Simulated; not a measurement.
Reactions of Ge2H14Si4 (`[SiH3][SiH2][SiH2][GeH2][SiH2][GeH3]`).

Program: an electronic-structure code. Geometries: PBE0-D4/def2-TZVP. ΔE: electronic, gas phase. CCSD(T)/CBS is the MP2 limit (def2-TZVPP, def2-QZVPP) plus CCSD(T) − MP2 in def2-TZVPP, frozen cores. This one scheme is used for every species. Functionals use def2-TZVPP. For Br, Ge outer-core shells are correlated without core-valence functions, which leaves a few kJ/mol of doubt a bond. Scalar relativity is left out up to krypton. One conformer a species, not always the lowest.

| reaction | PBE0-D4 (kcal/mol) | HF/CBS(def2) (kcal/mol) | CCSD(T)/CBS(def2) (kcal/mol) |
| --- | --- | --- | --- |
| `[SiH3][SiH2][SiH2][GeH2][SiH2][GeH3]` + `[SiH3][SiH2][SiH2][SiH2][GeH3]` → `[GeH3][SiH2][GeH2][SiH2][GeH3]` + `[SiH3][SiH2][SiH2][SiH2][SiH2][SiH3]` | 0.1 | 0.2 | 0.1 |
| `[SiH3][SiH2][SiH2][GeH2][SiH2][GeH3]` + `CC(N)N` → `CC(N)N[SiH3]` + `[SiH3][SiH2][GeH2][SiH2][GeH3]` | -5.2 | -13.7 | -8.0 |
| `[SiH3][SiH2][SiH2][GeH2][SiH2][GeH3]` + CH₃OH → `CO[SiH2][GeH3]` + `[SiH3][SiH2][SiH2][GeH3]` | -8.3 | -20.6 | -11.0 |
| `[SiH3][SiH2][SiH2][GeH2][SiH2][GeH3]` + CH₃SH → `CS[SiH2][GeH3]` + `[SiH3][SiH2][SiH2][GeH3]` | -4.7 | -10.0 | -5.4 |
| `[SiH3][SiH2][SiH2][GeH2][SiH2][GeH3]` + BH₃ → `B[SiH2][SiH2][SiH3]` + `[GeH3][SiH2][GeH3]` | 9.6 | 6.1 | 10.6 |
| `[SiH3][SiH2][SiH2][GeH2][SiH2][GeH3]` + `CO[SiH](O)Br` → `CO[SiH](Br)O[SiH3]` + `[SiH3][SiH2][GeH2][SiH2][GeH3]` | -17.7 | -31.6 | -22.3 |
| `[SiH3][SiH2][SiH2][GeH2][SiH2][GeH3]` + `C=C(N)Br` → `C=C(Br)N[SiH3]` + `[SiH3][SiH2][GeH2][SiH2][GeH3]` | -5.9 | -14.5 | -9.6 |
| `[SiH3][SiH2][SiH2][GeH2][SiH2][GeH3]` + H–F → `F[SiH2][GeH3]` + `[SiH3][SiH2][SiH2][GeH3]` | -17.0 | -33.1 | -19.5 |
| `[SiH3][SiH2][SiH2][GeH2][SiH2][GeH3]` + `[SiH3][GeH3]` → `[GeH3][SiH2][GeH2][SiH2][GeH3]` + trisilane | 0.7 | -1.1 | 0.5 |
| `[SiH3][SiH2][SiH2][GeH2][SiH2][GeH3]` + `O[SiH2][SiH3]` → `[SiH3][SiH2][SiH2][GeH2][SiH2][SiH3]` + `O[SiH2][GeH3]` | -0.4 | -0.4 | -0.5 |

Largest T1 diagnostic: 0.014, for `B[SiH2][SiH2][SiH3]`.

Wall times of runs on species here (2 to 20 atoms): PBE0-D4/def2-TZVPP single point (26 runs), 0.15 to 7 s each on 2 to 8 threads, plus one NVIDIA H100 GPU for 7 of the runs; MP2/def2-QZVPP single point (22 runs), 5.5 to 43 s each on 2 to 8 threads, plus one NVIDIA H100 GPU for 8 of the runs; CCSD(T)/def2-TZVPP single point (26 runs), 0.25 s to 18 min each on 2 to 8 threads, plus one NVIDIA H100 GPU for 9 of the runs; PBE0-D4/def2-TZVP vibrational analysis (16 runs), 1.2 s to 3.5 min each on 2 to 8 threads. They ran on various AMD EPYC, Arm Neoverse and Intel Xeon processors (where recorded). Some hosts and some GPUs were shared, and the program was a development build.
